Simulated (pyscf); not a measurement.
H₃C–Ga=O, singlet

Gas-phase minimum from PySCF at ωB97X-D3(BJ)/def2-SVP, one conformer. 

SMILES: [Ga]([CH3])=[O]
```xyz
6

C      0.3905    -0.6418    -0.1707
Ga     1.5481     0.3057     1.0401
O      2.5342     1.1130     2.0724
H     -0.6385    -0.6400     0.2172
H      0.7319    -1.6817    -0.2778
H      0.4032    -0.1564    -1.1574
```

Bonds (Å): C1–Ga2 1.925, C1–H4 1.100, C1–H5 1.100, C1–H6 1.100, Ga2–O3 1.640. Angles (°): Ga2–C1–H4 109.9, Ga2–C1–H5 109.9, Ga2–C1–H6 109.9, H4–C1–H5 109.1, H4–C1–H6 109.1, H5–C1–H6 109.1, C1–Ga2–O3 180.0.

Properties at ωB97X-D3(BJ)/def2-SVP:

- Harmonic wavenumbers, unscaled: 169, 169, 601, 758, 758, 1002, 1256, 1437, 1437, 3084, 3199, 3199 cm⁻¹
- Zero-point energy: 24.4 kcal/mol
- Rotational symmetry number: 3
- Entropy of this conformer at 298 K and 1 atm, rigid rotor and harmonic oscillator, modes under 100 cm⁻¹ raised to 100: 274.3 J/(mol K)
- Dipole moment: 5.43 D

Single-point totals, which compare only within one level (frozen core for MP2 and CC):

| level | total energy (hartree) |
|---|---|
| ωB97X-D3(BJ)/def2-TZVP | -2040.00853 |
| PBE/def2-TZVP | -2039.60282 |
| r²SCAN/def2-TZVP | -2039.94976 |
| B3LYP-D3(BJ)/def2-TZVP | -2040.08031 |
| PBE0-D3(BJ)/def2-TZVP | -2039.63643 |
| M06-2X/def2-TZVP | -2039.95734 |
| ωB97M-D3(BJ)/def2-TZVP | -2040.07006 |
| HF/def2-TZVPP | -2037.73317 |
| MP2/def2-TZVPP | -2038.39324 |
| CCSD/def2-TZVPP | -2038.38716 |
| CCSD(T)/def2-TZVPP | -2038.41917 |

The CCSD(T) − MP2 part came from the unnamed code, without density fitting, on the same reference. The frozen core leaves the outer d or s,p core shells of the metals and heavy elements correlated in the MP2 and CC values, and def2-TZVPP describes them poorly, so these totals are far from the basis limit. Elements up to Kr have no core potential and no relativistic terms here.
